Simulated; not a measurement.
The numbers below are computed, except where a source is named.
Al3+, 10 electrons, occupied as 1s1 2s2 2p6 3s1 (not the ground configuration). Level of theory: scalar-relativistic Kohn-Sham, PBEsol, spin-polarised, spherical densities, finite nucleus; open shells are filled with parallel spins first; Fermi nuclear charge, rms radius 3.061 fm (a radial shooting solver on a logarithmic mesh with Libxc functionals).

Normalised radial functions P(r) = r R(r), r in bohr:

```
   r/bohr * 2s down, o 2p down (the largest magnitude, 1.34, reaches the edge; | marks zero, & curves that meet)
 0.007788                             o   *
 0.009822                             o   *
  0.01239                             o    *
  0.01562                             o      *
  0.01986                             |o      *
  0.02504                             |o       *
  0.03158                             |o         *
  0.03983                             | o         *
  0.05063                             |  o         *
  0.06386                             |   o        *
  0.08053                             |     o     *
   0.1016                             |        o*
   0.1291                             |     *     o
   0.1628                             *               o
   0.2053                      *      |                   o
    0.259              *              |                      o
   0.3292       *                     |                         o
   0.4151  *                          |                         o
   0.5236  *                          |                        o
   0.6603      *                      |                    o
   0.8327            *                |              o
    1.059                   *         |         o
    1.335                        *    |    o
    1.684                           * | o
    2.123                            *|o
    2.699                             &
    3.404                             &
    4.293                             &
    5.413                             &
```

2s down: eigenvalue -165.94 eV, 1 radial node at r = 0.162 bohr, <r> = 0.590 bohr, 90 % of the charge inside 0.927 bohr. 2p down: eigenvalue -131.10 eV, 0 radial nodes, <r> = 0.540 bohr, 90 % of the charge inside 0.903 bohr.

Timing: the calculation behind this took 0.19 s of wall time on one thread (processor not recorded).
